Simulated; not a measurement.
Values are calculated unless marked as measured or tabulated.
All-electron atom: the chromium ion Cr3+ in [Ar] 3d2 4s1 (not the ground configuration). Code: a radial shooting solver on a logarithmic mesh with Libxc functionals. Model: non-relativistic Kohn-Sham, BLYP, spin-polarised, spherical densities, point nucleus; open shells are filled with parallel spins first.

X-ray form factor f0, the Fourier transform of the density (f0(0) = 21):

sin(theta)/lambda (1/angstrom)  f0 (electrons)
0.05                                    20.689
0.1                                     19.838
0.15                                    18.634
0.2                                     17.275
0.25                                    15.895
0.3                                     14.567
0.4                                     12.184
0.5                                     10.261
0.6                                      8.830
0.8                                      7.111
1                                        6.140
1.25                                     5.155
1.5                                      4.214
2                                        2.714

Cost: the run behind this took 5.2 s (wall time) on one thread (processor not recorded).
